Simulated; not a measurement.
The first iterations of a band of CH3BClFO (8 atoms, charge 0, multiplicity 1).

Computed with RKS LDA/def2-SVP.

```yaml
movable_images: 5
climbing_image: yes
spring: 5.0 eV/Å²
optimiser: quadratic models (default)
start_path: IDPP
force_threshold: 0.05 eV/Å
iteration_limit: 60
end_points: relaxed
```

Image 0:

```xyz
8
Properties=species:S:1:pos:R:3
O 0.296 1.241 1.155
B 0.342 -0.010 0.664
Cl 1.110 -1.231 1.646
C -0.261 -0.389 -0.738
F -0.124 -1.701 -1.070
H -0.143 1.884 0.566
H 0.219 0.253 -1.524
H -1.347 -0.105 -0.754
```

Image 6:

```xyz
8
Properties=species:S:1:pos:R:3
O 0.039 1.428 0.732
B 0.226 0.121 0.486
Cl 1.044 -0.907 1.656
C -0.304 -0.466 -0.863
F -0.075 -1.800 -1.018
H 0.402 1.709 1.595
H 0.162 0.108 -1.706
H -1.401 -0.249 -0.939
```

| iteration | highest image above the first end (eV) | largest band force component (eV/Å) |
| --- | --- | --- |
| 1 | 0.556 | 1.452 |
| 2 | 0.388 | 0.894 |

Problem. Does the band converge within its limit, and where does its top end?

Solution. It converged. It ended after 8 iterations with the highest image 0.371 eV above the first end. A vibrational analysis at the climbing image gives one clearly imaginary mode, 630i cm⁻¹: a first-order saddle point.

Run time: 110 s on 1 thread of Arm Neoverse N1, on a shared host, peak memory 0.12 GiB.
